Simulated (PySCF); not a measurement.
Below is a simulated gas-phase Si 2p photoelectron spectrum of `N([SiH3])[SiH2]C(C)=C`.

Every computed line was given a Gaussian of 0.5 eV full width at half maximum and an area set by the number of equivalent atoms (split 2:1 within a doublet); the highest printed point is 100. Level of theory: delta-SCF UKS SCAN, pcX-2 on the ionised atom, pcseg-1 elsewhere, spin-free X2C (PySCF 2.14.0).

| binding energy (eV) | intensity |
| --- | --- |
| 105.9 | 0 |
| 106.0 | 1 |
| 106.1 | 2 |
| 106.2 | 7 |
| 106.3 | 18 |
| 106.4 | 36 |
| 106.5 | 57 |
| 106.6 | 77 |
| 106.7 | 90 |
| 106.8 | 97 |
| 106.9 | 100 |
| 107.0 | 100 |
| 107.1 | 94 |
| 107.2 | 83 |
| 107.3 | 70 |
| 107.4 | 59 |
| 107.5 | 51 |
| 107.6 | 45 |
| 107.7 | 37 |
| 107.8 | 26 |
| 107.9 | 16 |
| 108.0 | 8 |
| 108.1 | 3 |
| 108.2 | 1 |
| 108.3 | 0 |

Problem. Count the maxima, the lines and the sites behind this envelope.

Solution. The curve has 1 maximum (at 106.9 eV). Under it lie 4 lines from 2 inequivalent silicon sites, each drawn as a 2p3/2, 2p1/2 pair. At this width some lines have no maximum of their own.

Problem. Decompose the envelope and assign each component. Numbering: `[CH2:1]=[C:2]([CH3:3])[SiH2:4][NH:5][SiH3:6]`.

Solution. 
```
position (eV)  relative area      line  atoms   environment
       106.65           0.67  Si 2p3/2    Si4  SiH2 silicon
       107.01           0.67  Si 2p3/2    Si6  SiH3 silicon
       107.27           0.33  Si 2p1/2    Si4  SiH2 silicon
       107.63           0.33  Si 2p1/2    Si6  SiH3 silicon
```

Problem. What are the centre and the root-mean-square width of the whole band?

Solution. The area-weighted mean of the lines is 107.03 eV. Their own spread about it is 0.35 eV (rms) and each Gaussian has σ = 0.5/2.355 = 0.21 eV; the variances add, which gives 0.41 eV.

The listed Si 2p3/2 values span 0.36 eV, from Si4 (bonded to N, C and 2 H) to Si6 (bonded to N and 3 H).

No satellites, vibrations or lifetime broadening are included. The 2p values aren't plain energy differences: one relaxed spin-free 2p hole is combined with a matrix within the shell (ground-state 2p orbital-energy differences and spin–orbit coupling). 2p3/2, the mean of its two sublevels, lies a third of the splitting below the shell's mean and 2p1/2 two thirds above it; the statistical areas are 2:1. 2p1/2 minus 2p3/2 (ligand field included): Si 0.62 eV. One conformer (not necessarily the lowest) at the PBE0-D3(BJ)/def2-SVP geometry, without solvent, vibrations or thermal averaging.

The values belong to the conformer `[CH2:1]=[C:2]([CH3:3])[SiH2:4][NH:5][SiH3:6]`: C1–C2–Si4–N5 -2°, C2–Si4–N5–Si6 -83°.

The PySCF run behind this (17 atoms in its input) took 1.8 min of wall time on one thread (processor not recorded).
